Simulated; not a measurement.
Born–Oppenheimer molecular dynamics of FH2NSSi (6 atoms, charge 0, multiplicity 1). It starts from a relaxed structure.

Level of theory: RKS LDA/6-31G.

| Quantity | Value |
| --- | --- |
| ensemble | NVT, Nosé–Hoover chain |
| time step | 0.5 fs |
| steps asked | 400 |
| set temperature | 300 K |
| thermostat | time constant 20 fs, chain length 5 |
| seed | 746880 |

Frames 2.5 fs apart, positions in Å.

Velocities at 30.0 fs (Å/ps):

```
N -10.34 4.14 0.94
Si 0.59 0.92 2.50
F -0.03 -2.56 0.95
S 3.29 -0.01 -2.80
H 16.85 -33.39 -9.57
H 6.47 -1.25 -2.18
```

```xyz
6
Properties=species:S:1:pos:R:3 time_fs=30.0 energy_less_start_eV=0.038 T=426
N 1.209 0.229 -0.879
Si 0.337 -0.395 0.275
F 0.775 -1.667 1.311
S -1.765 -0.018 0.844
H 1.961 0.688 -1.357
H -1.882 1.077 0.004
6
Properties=species:S:1:pos:R:3 time_fs=32.5 energy_less_start_eV=0.021 T=522
N 1.183 0.241 -0.877
Si 0.339 -0.393 0.282
F 0.775 -1.674 1.313
S -1.756 -0.018 0.837
H 2.002 0.596 -1.381
H -1.868 1.079 -0.006
6
Properties=species:S:1:pos:R:3 time_fs=35.0 energy_less_start_eV=-0.012 T=634
N 1.157 0.256 -0.878
Si 0.340 -0.393 0.291
F 0.774 -1.679 1.314
S -1.746 -0.018 0.829
H 2.015 0.477 -1.384
H -1.858 1.088 -0.023
6
Properties=species:S:1:pos:R:3 time_fs=37.5 energy_less_start_eV=-0.041 T=716
N 1.134 0.275 -0.884
Si 0.340 -0.394 0.303
F 0.772 -1.684 1.315
S -1.735 -0.018 0.820
H 2.008 0.341 -1.372
H -1.852 1.092 -0.036
6
Properties=species:S:1:pos:R:3 time_fs=40.0 energy_less_start_eV=-0.060 T=746
N 1.110 0.297 -0.891
Si 0.341 -0.397 0.316
F 0.771 -1.688 1.316
S -1.724 -0.018 0.812
H 2.016 0.204 -1.363
H -1.847 1.084 -0.042
6
Properties=species:S:1:pos:R:3 time_fs=42.5 energy_less_start_eV=-0.042 T=680
N 1.089 0.319 -0.902
Si 0.341 -0.402 0.330
F 0.769 -1.692 1.317
S -1.714 -0.017 0.803
H 2.010 0.076 -1.341
H -1.843 1.071 -0.047
6
Properties=species:S:1:pos:R:3 time_fs=45.0 energy_less_start_eV=-0.011 T=578
N 1.072 0.341 -0.916
Si 0.341 -0.407 0.343
F 0.768 -1.697 1.318
S -1.705 -0.016 0.796
H 1.966 -0.028 -1.294
H -1.839 1.063 -0.058
6
Properties=species:S:1:pos:R:3 time_fs=47.5 energy_less_start_eV=0.062 T=400
N 1.057 0.361 -0.930
Si 0.342 -0.412 0.355
F 0.767 -1.702 1.321
S -1.698 -0.015 0.789
H 1.920 -0.105 -1.248
H -1.835 1.064 -0.080
6
Properties=species:S:1:pos:R:3 time_fs=50.0 energy_less_start_eV=0.136 T=236
N 1.042 0.377 -0.941
Si 0.343 -0.415 0.365
F 0.767 -1.709 1.324
S -1.692 -0.013 0.783
H 1.904 -0.159 -1.220
H -1.826 1.064 -0.105
6
Properties=species:S:1:pos:R:3 time_fs=52.5 energy_less_start_eV=0.182 T=141
N 1.028 0.388 -0.949
Si 0.345 -0.417 0.371
F 0.768 -1.717 1.328
S -1.689 -0.011 0.779
H 1.897 -0.173 -1.210
H -1.811 1.053 -0.126
6
Properties=species:S:1:pos:R:3 time_fs=55.0 energy_less_start_eV=0.167 T=166
N 1.017 0.392 -0.954
Si 0.347 -0.417 0.375
F 0.770 -1.726 1.334
S -1.687 -0.007 0.775
H 1.884 -0.137 -1.216
H -1.791 1.032 -0.144
6
Properties=species:S:1:pos:R:3 time_fs=57.5 energy_less_start_eV=0.114 T=266
N 1.006 0.392 -0.954
Si 0.351 -0.415 0.377
F 0.773 -1.736 1.339
S -1.688 -0.004 0.772
H 1.888 -0.067 -1.246
H -1.767 1.012 -0.165
```

Of the whole run (200 fs, mean temperature of the second half 270 K): The conserved energy stayed within 0.04 meV per atom of its start (net change -0.0053 meV per atom), so the integration is sound. A run of 0.2 ps of so small a system gives no equilibrium averages. Limits of this set-up: no polarisation functions.

The run took 7.1 min on 1 thread of Arm Neoverse V1 (shared host), peak memory 0.081 GiB.
